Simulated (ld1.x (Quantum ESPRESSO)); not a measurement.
# Scattering properties, RRKJ potential for B

| Property | Result |
| --- | --- |
| Element | B (Z = 5) |
| Generator | ld1.x (Quantum ESPRESSO) 7.5 |
| Type | norm-conserving RRKJ (Kleinman–Bylander form) |
| Functional | PBE |
| Relativity | scalar-relativistic |
| Frozen core | [He] |
| Valence charge | 3 |
| Reference configuration | 2s1 2p0 (charge +2) |
| Partial waves | 2p (bound, empty): rc 2.55 bohr; 3d channel at 0.15 Ry: rc 1.82 bohr; 2s (bound): rc 1.35 bohr |
| Local potential | the s channel |
| Core correction | Bessel-smoothed model core inside 0.85 bohr |
| rho0 | 0.005 |

The phase is arctan(r·u′/u) with u = r·R(r), unwrapped; energies in Ry, scanned from -4 to 5 Ry. A pole is an energy at which the radial function vanishes at the test radius. The pseudo phase is shifted by a multiple of π to meet the all-electron one at the reference energy, and phase errors are pseudo minus all-electron; the curves can meet again beyond the range given. Levels narrower than the energy grid can be missing from the lists of poles.

```
channel  radius (bohr)  reference energy (Ry)  poles, all-electron  poles, pseudo  unbroken range about the reference energy with phases within 0.05 rad  phase error 1 Ry above the reference energy (rad)
      s           2.74                  -2.31          -1.99, 3.25    -1.99, 3.09                                                              below 0.2                                             -0.001
      p           2.74                  -1.87          -1.59, 2.75    -1.58, 3.60                                                             below -0.4                                             +0.014
      d           2.74                   0.15                 1.17           1.17                                                              below 3.5                                             +0.000
```

Phases in the p channel:

```tsv
E (Ry)	all-electron	pseudo
-4.00	1.333	1.333
-3.52	1.300	1.301
-3.04	1.245	1.246
-2.56	1.117	1.119
-2.08	0.152	0.158
-1.60	-1.562	-1.559
-1.12	-1.770	-1.761
-0.64	-1.921	-1.897
-0.16	-2.188	-2.100
0.32	-3.014	-2.616
0.80	-4.095	-3.720
1.28	-4.440	-4.279
1.76	-4.577	-4.480
2.24	-4.655	-4.579
2.72	-4.709	-4.640
3.20	-4.754	-4.683
3.68	-4.799	-4.718
4.16	-4.851	-4.748
4.64	-4.924	-4.778
```

The run behind this needed 0.69 s (wall time) on one thread (processor not recorded).
